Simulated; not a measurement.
Reaction (hydrogen abstraction from a C–H bond): `[CH3][Al]([CH3])[OH]` + Cl• → `[CH2][Al]([CH3])[OH]`• + HCl

Program: an electronic-structure code. Geometries: PBE0-D4/def2-TZVP. ΔE: electronic, gas phase. CCSD(T)/CBS adds triple-zeta CCSD(T) − MP2 to the extrapolated MP2 energy (def2 sets, frozen cores). This one scheme is used for every species, atoms too. Functionals use def2-TZVPP. Open shells (•) are unrestricted, without spin–orbit coupling. Spin–orbit coupling would lower the free atoms: a little for Cl. Each species was taken in one conformer, which may not be the lowest.

```tsv
level	ΔE (kcal/mol)
CAM-B3LYP-D4	-0.9
PBE	-3.2
```

Q: What does CCSD(T)/CBS give? (An estimate is asked.)

A: The calculation gave: -2.0 kcal/mol. The listed levels differ from it by 1.1, -1.2 kcal/mol.

Largest T1 diagnostic among the species: 0.011.

At CCSD(T), def2-SVP lies +5.1 kcal/mol from the extrapolated value and def2-TZVPP +1.2 kcal/mol. From BLYP to BHLYP (50 % exact exchange), in def2-TZVPP and without D4, ΔE moves by +1.5 kcal/mol. Leaving LDA and LC-ωPBE aside and taking each functional with its dispersion term where it has one, the values, not all of them listed here, spread over 4.6 kcal/mol, from r2SCAN-D4 to BHLYP-D4. LDA lies −0.7 kcal/mol from PBE without D4.

CCSD(T)/CBS has its own doubt, a few kJ/mol and more with outer-core shells, so smaller differences from it don't rank the levels.

Wall times of runs on species here (2 to 11 atoms): B3LYP-D4/def2-TZVPP single point (3 runs), 0.25 to 10 s each; CAM-B3LYP-D4/def2-TZVPP single point (3 runs), 0.25 to 7.5 s each; CCSD(T)/def2-SVP single point (3 runs), 0.1 to 7.5 s each; CCSD(T)/def2-TZVPP single point (3 runs), 0.25 s to 3.7 min each. They ran on 2 to 4 threads (processor not recorded). The program was a development build.
